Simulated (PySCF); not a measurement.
This PySCF input asks for the NMR shieldings of `InChI=1S/C6H13FSi2/c1-3-4-9(7)6(2)5-8/h6,9H,5H2,1-2,8H3/t6-,9+/m0/s1`; the geometry comes from GFN2-xTB.

```python
import basis_set_exchange as bse
import numpy as np
from pyscf import gto, dft
from pyscf.prop import nmr

atoms = """
C     3.912676    0.583223    0.400630
C     2.679800   -0.020122   -0.047605
C     1.656954   -0.532222   -0.428249
Si    0.064520   -1.293126   -0.954145
F     0.204091   -2.895453   -0.744721
C    -1.333667   -0.705713    0.201995
C    -1.093240   -1.221176    1.624688
C    -1.496002    0.818082    0.224860
Si   -2.117905    1.606270   -1.386631
H     4.415374   -0.082056    1.102109
H     3.707544    1.532494    0.895279
H     4.569612    0.761373   -0.450134
H    -0.197256   -1.158048   -2.380126
H    -2.279163   -1.138847   -0.147155
H    -0.994430   -2.304673    1.635164
H    -1.921998   -0.947451    2.278031
H    -0.180963   -0.791790    2.036184
H    -0.542965    1.271232    0.510469
H    -2.202570    1.075250    1.021216
H    -1.100156    1.517333   -2.435992
H    -2.420531    3.017349   -1.129592
H    -3.340136    0.927460   -1.827124
"""
names = dict.fromkeys(["C", "Si", "F", "H"], "pcSseg-1")
basis = {el: gto.basis.parse(bse.get_basis(n, elements=[el], fmt="nwchem")) for el, n in names.items()}
mol = gto.M(atom=atoms, basis=basis, charge=0, verbose=0)
mf = dft.RKS(mol, xc="PBE0")
mf.grids.level = 2
mf.grids.alignment = dft.numint.BLKSIZE   # the property module wants whole blocks of grid points
mf.conv_tol = 1e-9
mf.kernel()

calc = nmr.RKS(mf)   # GIAO
C = mf.mo_coeff
Co = C[:, mf.mo_occ > 0]
resp = mf.gen_response(singlet=True, hermi=2)
def vind(x):   # induced exchange potential for any number of trial vectors
    d = np.einsum("pi,xij,qj->xpq", C, 2 * x.reshape(-1, C.shape[1], Co.shape[1]), Co, optimize=True)
    return np.einsum("xpq,pi,qj->xij", resp(d - d.transpose(0, 2, 1)), C, Co, optimize=True).ravel()
mo1, _ = nmr.rhf.solve_mo1(calc, with_cphf=vind)
sigma = calc.kernel(mo1)
for i, s in enumerate(sigma):   # ppm
    w = np.linalg.eigvalsh((s + s.T) / 2)
    print("%2d %-2s iso %8.1f  s11 %8.1f  s22 %8.1f  s33 %8.1f" % (i, mol.atom_pure_symbol(i), w.mean(), *w))
```

Problem. Give the expected output.

Solution. 
```
 0 C  iso    181.2  s11    172.5  s22    172.9  s33    198.2
 1 C  iso     72.3  s11    -26.4  s22    -21.6  s33    264.8
 2 C  iso    104.6  s11     18.7  s22     25.3  s33    269.8
 3 Si iso    360.5  s11    311.2  s22    367.2  s33    403.1
 4 F  iso    372.9  s11    343.0  s22    368.3  s33    407.3
 5 C  iso    163.0  s11    156.1  s22    159.3  s33    173.8
 6 C  iso    165.1  s11    149.2  s22    158.6  s33    187.5
 7 C  iso    173.2  s11    159.7  s22    166.8  s33    193.2
 8 Si iso    423.0  s11    389.4  s22    412.7  s33    467.0
 9 H  iso     29.6  s11     24.5  s22     27.8  s33     36.4
10 H  iso     29.6  s11     24.4  s22     28.5  s33     36.1
11 H  iso     29.6  s11     24.5  s22     27.6  s33     36.6
12 H  iso     26.4  s11     22.8  s22     25.2  s33     31.2
13 H  iso     30.5  s11     26.0  s22     29.8  s33     35.8
14 H  iso     30.1  s11     24.7  s22     28.3  s33     37.2
15 H  iso     30.6  s11     26.1  s22     28.3  s33     37.4
16 H  iso     30.5  s11     26.3  s22     29.8  s33     35.3
17 H  iso     30.8  s11     26.6  s22     30.3  s33     35.5
18 H  iso     30.9  s11     25.7  s22     30.0  s33     37.2
19 H  iso     27.9  s11     23.9  s22     27.5  s33     32.2
20 H  iso     27.8  s11     24.4  s22     25.3  s33     33.9
21 H  iso     28.0  s11     24.6  s22     26.1  s33     33.2
```

These numbers come from an equivalent density-fitted implementation of the same equations, which agrees with the script to about 0.01 ppm for H and up to a few tenths of a ppm for heavy atoms, so last digits may differ.

Problem. Turn these shieldings into chemical shifts. Chemical shifts δ = σref − σ; $^{13}$C (σref 186.93) and $^{29}$Si (σref 349.16) and $^{1}$H (σref 31.72) vs TMS; $^{19}$F (σref 170.95) against CFCl3, all at this level.

Solution. Averaging equivalent atoms: C 1: 114.6; C 2: 82.3; C 5: 23.9; C 6: 21.8; C 7: 13.7; C 0: 5.7; Si 3: -11.3; Si 8: -73.9; F 4: -201.9; H 12: 5.30; H 19/20/21: 3.82; H 9/10/11: 2.12; H 14/15/16: 1.34; H 13: 1.20; H 17: 0.93; H 18: 0.78 ppm. Unscaled 19F shifts against computed CFCl3 carry errors that often reach 10 to 50 ppm.

Size and cost of the density-fitted run: 232 basis functions, 94 s wall time on 1 thread of an Arm Neoverse N1, shared host; peak memory 1.1 GiB.
